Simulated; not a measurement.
`F/C=C(\[SiH3])S` + H₂ → `F/C=C/[SiH3]` + H₂S  (hydrogenolysis of a C–S bond)

Computed with an electronic-structure code on PBE0-D4/def2-TZVP structures; ΔE is electronic, products minus reactants. CCSD(T)/CBS adds triple-zeta CCSD(T) − MP2 to the extrapolated MP2 energy (def2 sets, frozen cores). This one scheme is used for every species. Double bonds are as drawn, so ΔE can hold a change between cis and trans. Functionals use def2-TZVPP. B3LYP here is the variant with VWN-RPA as its local correlation; programs differ in this. Each species was taken in one conformer, which may not be the lowest.

(1) Is it downhill or uphill in electronic energy at CCSD(T)/CBS, and by how much? (An estimate is asked.)

(2) What do these levels give: PBE-D4, PBE0-D4, B3LYP-D4, r2SCAN, PBE0, B3LYP, HF/def2-TZVPP, MP2/def2-TZVPP, CCSD(T)/def2-TZVPP, SCS-MP2/def2-QZVPP, HF/CBS(def2), MP2/CBS(def2)? (Best estimate.)

Largest T1 diagnostic among the species: 0.013.

Answers

(1) The program gave: Downhill: ΔE = -75.6 kJ/mol.

(2) The calculation gave: PBE-D4 -64.0, PBE0-D4 -72.9, B3LYP-D4 -72.5, r2SCAN -72.0, PBE0 -79.8, B3LYP -85.6, HF/def2-TZVPP -109.5, MP2/def2-TZVPP -70.2, CCSD(T)/def2-TZVPP -78.4, SCS-MP2/def2-QZVPP -75.2, HF/CBS(def2) -110.1, MP2/CBS(def2) -67.4 kJ/mol.

From PBE to PBE0 (25 % exact exchange), in def2-TZVPP and without D4, ΔE moves by −7.9 kJ/mol. In def2-TZVPP, CCSD(T) changes the Hartree–Fock value by +31.1 kJ/mol (the triples alone add +7.8 kJ/mol) and MP2 changes it by +39.3 kJ/mol. The D4 term adds +13.0 kJ/mol with B3LYP and +6.9 kJ/mol with PBE0; it sums over pairs of atoms, weighted by their polarisabilities, and B3LYP, whose exchange is more repulsive, gets the larger term.

Wall-clock times of runs on species here (2 to 10 atoms): PBE-D4/def2-TZVPP single point (4 runs), 0.1 to 2.8 s each; B3LYP-D4/def2-TZVPP single point (4 runs), 0.1 to 4.7 s each; PBE0-D4/def2-TZVP relaxation (4 runs), 0.15 to 22 s each; CCSD(T)/def2-TZVPP single point (4 runs), 0.1 s to 1.7 min each. They ran on 2 to 4 threads of Arm Neoverse V1 or Arm Neoverse V2 (where recorded). Some hosts were shared, so the times are rough. The program was a development build.
